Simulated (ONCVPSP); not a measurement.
lawrencium ONCV: all-electron and pseudo phase curves

* Element: Lr (Z = 103)
* Generator: ONCVPSP 4.0.1
* Type: optimised norm-conserving Vanderbilt (ONCV)
* Functional: PBE
* Relativity: non-relativistic
* Frozen core: [Xe] 4f14 5d10
* Valence charge: 25
* Reference configuration: 5f14 6s2 6p6 7s2 7p1
* Partial waves: 6s+7s: rc 2.20 bohr, ncon 4, nbas 7, qcut 4.4 1/bohr, 3 projectors, debl 2.5 Ha; 6p+7p: rc 2.10 bohr, ncon 4, nbas 7, qcut 7.2 1/bohr, 2 projectors; d scattering state at 0.07 Ha: rc 1.85 bohr, ncon 5, nbas 8, qcut 5.2 1/bohr, 2 projectors, debl 1.5 Ha; 5f: rc 1.40 bohr, ncon 4, nbas 8, qcut 12 1/bohr, local
* Local potential: the f channel
* Core correction: polynomial model core, fcfact 0.6

In the d channel the program set the typed energies aside and used 0.050, 1.550 Ha.

The phase is arctan(r·R′/R) of the radial function R(r), unwrapped; energies in Ha, scanned from -3 to 5 Ha. A pole is an energy at which the radial function vanishes at the test radius. The pseudo phase is shifted by a multiple of π to meet the all-electron one at the reference energy, and phase errors are pseudo minus all-electron; the curves can meet again beyond the range given. Levels narrower than the energy grid can be missing from the lists of poles.

Q: For each channel, where are the poles, and over which energies does the pseudopotential scatter like the atom?

A:

```json
{"channel": "s", "radius (bohr)": "2.24", "reference energy (Ha)": "-0.18", "poles, all-electron": "-1.47, 4.14", "poles, pseudo": "-1.47, 4.14", "unbroken range about the reference energy with phases within 0.05 rad": "the whole range", "phase error 1 Ha above the reference energy (rad)": "+0.000"}
{"channel": "p", "radius (bohr)": "2.13", "reference energy (Ha)": "-0.08", "poles, all-electron": "-0.47", "poles, pseudo": "-0.47", "unbroken range about the reference energy with phases within 0.05 rad": "the whole range", "phase error 1 Ha above the reference energy (rad)": "-0.000"}
{"channel": "d", "radius (bohr)": "1.88", "reference energy (Ha)": "0.05", "poles, all-electron": "2.11", "poles, pseudo": "2.11, 3.48", "unbroken range about the reference energy with phases within 0.05 rad": "below 3.3", "phase error 1 Ha above the reference energy (rad)": "-0.000"}
{"channel": "f", "radius (bohr)": "1.42", "reference energy (Ha)": "-0.96", "poles, all-electron": "-0.27", "poles, pseudo": "-0.23", "unbroken range about the reference energy with phases within 0.05 rad": "-1.5 to 1.0", "phase error 1 Ha above the reference energy (rad)": "+0.018"}
```

Note: ghosts flagged at negative energy: s at -186.9 eV, p at -99.9 eV (a further GHOST(-) flag falls on a real empty level of the atom); GHOST(+) flagged for d at 93.9 eV, s at 311.4 eV. A true bound ghost makes a file unfit for plane-wave use.

Phases in the f channel:

```csv
E (Ha),all-electron,pseudo
-2.98,1.070,1.098
-2.54,0.943,0.981
-2.10,0.671,0.729
-1.66,-0.042,0.027
-1.22,-0.974,-0.968
-0.78,-1.374,-1.373
-0.34,-1.551,-1.542
0.10,-1.657,-1.638
0.54,-1.738,-1.705
0.98,-1.810,-1.762
1.42,-1.887,-1.815
1.86,-1.978,-1.871
2.30,-2.098,-1.934
2.74,-2.276,-2.011
3.18,-2.557,-2.114
3.62,-2.987,-2.257
4.06,-3.489,-2.470
4.50,-3.876,-2.789
4.94,-4.119,-3.208
```

Time and hardware: the ONCVPSP run behind this took 4.2 s of wall time on one thread (processor not recorded).
